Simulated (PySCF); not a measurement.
## [GaBr4]-: computed shieldings and shifts

[GaBr4]-, [Br4Ga]-.

Geometry (Å), atoms numbered from 1 in this order:
```xyz
5

Ga    0.0130   -0.0189    0.0022
Br   -0.1364   -0.0889    2.3548
Br    2.2753   -0.0174   -0.6569
Br   -1.0309    1.9206   -0.8372
Br   -1.0463   -1.9060   -0.9251
```

Total charge -1.

GIAO calculations in PySCF 2.14 on the PBE0-D3(BJ)/def2-SVP structure: isolated species, non-relativistic, equivalent atoms averaged; basis pcSseg-1 (pcSseg-2 on Ga).

(1) Give the isotropic shieldings (ppm) with B3LYP, PBE, PBE0.

(2) And the chemical shifts, against references computed in the same way?

(3) Which part of the shielding of Br2/Br3/Br4/Br5 depends on the functional?

## Answers

(1) 
```json
{"atoms": "Br2/Br3/Br4/Br5", "environment": "bromine bonded to Ga", "B3LYP": "2430", "PBE": "2359", "PBE0": "2491"}
{"atoms": "Ga1", "environment": "Ga bonded to 4 Br", "B3LYP": "1416", "PBE": "1376", "PBE0": "1452"}
{"atoms": "HOMO–LUMO gap (eV)", "environment": "–", "B3LYP": "6.33", "PBE": "4.69", "PBE0": "6.90"}
```

(2) 
```tsv
atoms	nucleus, reference	B3LYP	PBE	PBE0
Br2/Br3/Br4/Br5	$^{79}$Br, HBr	114	193	94
Ga1	$^{71}$Ga, [Ga(H2O)6]3+	383	371	365
```

(3) Diamagnetic: B3LYP 3125, PBE 3124, PBE0 3124 ppm; paramagnetic: B3LYP -695, PBE -766, PBE0 -633 ppm. The diamagnetic part, set mainly by inner electrons, hardly moves; the paramagnetic part goes with low-lying magnetically allowed excitations and carries the spread.

Relativistic effects, spin–orbit coupling among them, are left out; they matter for Br, Ga and for the light atoms bonded to it.

Wall time of the runs with 5 atoms in the input: PBE/pcSseg-1 Ga:pcSseg-2 NMR shielding, 55 s; B3LYP/pcSseg-1 Ga:pcSseg-2 NMR shielding, 56 s; PBE0/pcSseg-1 Ga:pcSseg-2 NMR shielding, 75 s. They ran on one thread of Arm Neoverse V1. Each time covers all that its run computed. The hosts were shared, so the times are rough.
